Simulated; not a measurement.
Born–Oppenheimer molecular dynamics of ClF$_{2}$HSi (5 atoms, charge 0, multiplicity 1). It starts at the highest image of a converged band. Of that band: Neighbouring images differ by up to 1.7 eV, so the band resolves the path poorly. A vibrational analysis at the climbing image gives one clearly imaginary mode, 983i cm⁻¹: a first-order saddle point.

The calculation used an electronic-structure code, RKS PBE0-D4/6-31G*.

```yaml
ensemble: NVE (velocity Verlet)
time_step: 0.5 fs
steps_asked: 200
starting_velocities_drawn_for: 300 K
seed: 10859
```

Frames 0.5 fs apart, positions in Å, forces in eV/Å.

Velocities at 0 fs (Å/ps):

```
Si -2.64 0.79 -0.43
H 18.86 11.02 21.06
Cl -2.46 0.30 -1.62
F 4.79 0.01 2.43
F 2.69 -2.32 0.12
```

```xyz
5
Properties=species:S:1:pos:R:3:forces:R:3 time_fs=0 energy_less_start_eV=0.000 T=300
Si -0.366 0.000 0.309 0.00 0.00 0.00
H 0.831 0.000 1.416 0.00 0.00 0.00
Cl 2.167 0.000 0.535 0.00 0.00 0.00
F -0.602 1.271 -0.624 0.00 0.00 0.00
F -0.602 -1.271 -0.624 0.00 0.00 0.00
5
Properties=species:S:1:pos:R:3:forces:R:3 time_fs=0.5 energy_less_start_eV=0.001 T=298
Si -0.367 0.000 0.309 0.04 -0.06 0.14
H 0.841 0.005 1.426 -0.01 -0.01 -0.12
Cl 2.166 0.000 0.534 -0.02 0.00 0.04
F -0.599 1.271 -0.623 -0.01 0.05 -0.06
F -0.600 -1.272 -0.624 0.01 0.01 0.00
5
Properties=species:S:1:pos:R:3:forces:R:3 time_fs=1 energy_less_start_eV=0.003 T=292
Si -0.369 0.001 0.308 0.07 -0.12 0.26
H 0.850 0.011 1.437 -0.02 -0.02 -0.23
Cl 2.165 0.000 0.534 -0.05 0.01 0.09
F -0.597 1.271 -0.622 -0.02 0.10 -0.12
F -0.599 -1.274 -0.624 0.01 0.03 -0.01
5
Properties=species:S:1:pos:R:3:forces:R:3 time_fs=1.5 energy_less_start_eV=0.007 T=283
Si -0.370 0.001 0.308 0.10 -0.18 0.38
H 0.860 0.016 1.446 -0.02 -0.03 -0.33
Cl 2.164 0.000 0.533 -0.07 0.01 0.14
F -0.594 1.271 -0.621 -0.03 0.15 -0.17
F -0.598 -1.275 -0.624 0.01 0.05 -0.01
5
Properties=species:S:1:pos:R:3:forces:R:3 time_fs=2 energy_less_start_eV=0.011 T=272
Si -0.371 0.002 0.308 0.11 -0.24 0.48
H 0.869 0.022 1.455 -0.01 -0.04 -0.42
Cl 2.162 0.001 0.532 -0.09 0.01 0.18
F -0.592 1.271 -0.620 -0.04 0.20 -0.23
F -0.596 -1.276 -0.624 0.02 0.06 -0.01
5
Properties=species:S:1:pos:R:3:forces:R:3 time_fs=2.5 energy_less_start_eV=0.016 T=260
Si -0.373 0.002 0.308 0.12 -0.30 0.58
H 0.878 0.027 1.463 0.00 -0.05 -0.50
Cl 2.161 0.001 0.531 -0.10 0.02 0.22
F -0.590 1.271 -0.618 -0.04 0.25 -0.28
F -0.595 -1.277 -0.624 0.02 0.08 -0.01
5
Properties=species:S:1:pos:R:3:forces:R:3 time_fs=3 energy_less_start_eV=0.020 T=248
Si -0.374 0.002 0.308 0.11 -0.35 0.66
H 0.887 0.032 1.470 0.03 -0.06 -0.57
Cl 2.160 0.001 0.531 -0.11 0.02 0.26
F -0.587 1.271 -0.617 -0.05 0.29 -0.33
F -0.594 -1.278 -0.624 0.03 0.10 -0.02
5
Properties=species:S:1:pos:R:3:forces:R:3 time_fs=3.5 energy_less_start_eV=0.024 T=238
Si -0.375 0.003 0.308 0.09 -0.40 0.73
H 0.897 0.037 1.475 0.05 -0.07 -0.63
Cl 2.159 0.001 0.530 -0.12 0.03 0.30
F -0.585 1.272 -0.616 -0.05 0.33 -0.38
F -0.592 -1.279 -0.624 0.03 0.11 -0.02
5
Properties=species:S:1:pos:R:3:forces:R:3 time_fs=4 energy_less_start_eV=0.027 T=230
Si -0.377 0.003 0.308 0.06 -0.45 0.79
H 0.906 0.042 1.479 0.08 -0.08 -0.67
Cl 2.157 0.001 0.529 -0.12 0.03 0.34
F -0.583 1.272 -0.615 -0.06 0.37 -0.43
F -0.591 -1.280 -0.624 0.04 0.13 -0.02
5
Properties=species:S:1:pos:R:3:forces:R:3 time_fs=4.5 energy_less_start_eV=0.029 T=226
Si -0.378 0.003 0.308 0.02 -0.50 0.83
H 0.916 0.047 1.481 0.12 -0.08 -0.71
Cl 2.156 0.001 0.528 -0.12 0.04 0.37
F -0.580 1.272 -0.614 -0.06 0.40 -0.47
F -0.589 -1.281 -0.624 0.04 0.14 -0.03
5
Properties=species:S:1:pos:R:3:forces:R:3 time_fs=5 energy_less_start_eV=0.029 T=226
Si -0.379 0.003 0.308 -0.03 -0.54 0.87
H 0.926 0.051 1.482 0.15 -0.09 -0.72
Cl 2.155 0.002 0.528 -0.10 0.04 0.40
F -0.578 1.272 -0.613 -0.06 0.43 -0.51
F -0.588 -1.282 -0.624 0.04 0.16 -0.03
5
Properties=species:S:1:pos:R:3:forces:R:3 time_fs=5.5 energy_less_start_eV=0.027 T=231
Si -0.380 0.003 0.308 -0.10 -0.57 0.90
H 0.936 0.056 1.480 0.19 -0.10 -0.73
Cl 2.154 0.002 0.527 -0.08 0.05 0.42
F -0.576 1.273 -0.613 -0.07 0.45 -0.55
F -0.587 -1.284 -0.624 0.05 0.17 -0.04
```

Of the whole run (100 fs, mean temperature of the second half 1644 K): The conserved energy stayed within 0.31 meV per atom of its start (net change 0.045 meV per atom), so the integration is sound. The kinetic energy rose, since the run started high on the potential surface and went downhill. It ends in pieces (ClH + F2Si), so much of that is their flight and rotation, not heat. A run of 0.1 ps of so small a system gives no equilibrium averages. The orbitals stay closed-shell, which can raise the energy where a bond breaks towards radicals; this wasn't checked here.

Run time: 7.9 min on 1 thread of Arm Neoverse V1 (shared host), peak memory 0.13 GiB.
